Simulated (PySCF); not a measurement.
**A series of derivatives of [Cl+]1[GaH2-][Cl+][GaH2-]1**

Parent skeleton `[Cl+:1]1[GaH2-:2][Cl+:3][GaH2-:4]1`; one hydrogen on atom 2 is replaced by X. Hydrogens on one atom are averaged.

- geometry: PBE0-D3(BJ)/def2-SVP
- shielding tensors at PBE0/pcSseg-1 (GIAO)
- program: PySCF 2.14.0 with density-fitted response routines
- non-relativistic Hamiltonian, no solvent, a single conformation, one averaged value for each set of equivalent atoms

Chemical shifts δ = σref − σ; 35Cl (σ = 943.27 ppm) against HCl; 71Ga (σ = 1710.18 ppm) vs GaH4-; 1H (σ = 31.27 ppm) against TMS, all at this level.

Parent (X = H): Cl1/Cl3 -7.7, Ga2 250.1, Ga4 250.1, H(Ga2) 5.34, H(Ga4) 5.34 ppm. Effects are Δδ = δ(X) − δ(H), positive for deshielding.

Four derivatives gave (Δδ, ppm):
```json
{"compound": "1", "Cl1/Cl3": "+26.6", "Ga2": "-54.4", "Ga4": "-3.5", "H(Ga2)": "-0.35", "H(Ga4)": "-0.02"}
{"compound": "2", "Cl1/Cl3": "+59.4", "Ga2": "-21.2", "Ga4": "-12.0", "H(Ga2)": "-0.26", "H(Ga4)": "-0.03"}
{"compound": "3", "Cl1/Cl3": "+54.5", "Ga2": "-34.4", "Ga4": "-9.0", "H(Ga2)": "-0.32", "H(Ga4)": "-0.18"}
{"compound": "4", "Cl1/Cl3": "+52.4", "Ga2": "+29.9", "Ga4": "-3.7", "H(Ga2)": "+0.26", "H(Ga4)": "+0.01"}
```

Question: Their substituents are NHCH3, NHSiH3, SSiH3, ethynyl. Which is which?

Answer: 1: X = ethynyl (C#[C][GaH-]1[Cl+][GaH2-][Cl+]1); 2: X = NHSiH3 ([SiH3][NH][GaH-]1[Cl+][GaH2-][Cl+]1); 3: X = NHCH3 (C[NH][GaH-]1[Cl+][GaH2-][Cl+]1); 4: X = SSiH3 ([SiH3][S][GaH-]1[Cl+][GaH2-][Cl+]1).

Time and hardware: 5 timed runs behind this (PBE0/pcSseg-1 NMR shielding; inputs of 8 to 13 atoms) took 20 to 52 s of wall time each (median 41 s), on one thread of various Arm Neoverse processors (where recorded). Some hosts were shared with other jobs, which can slow a run.
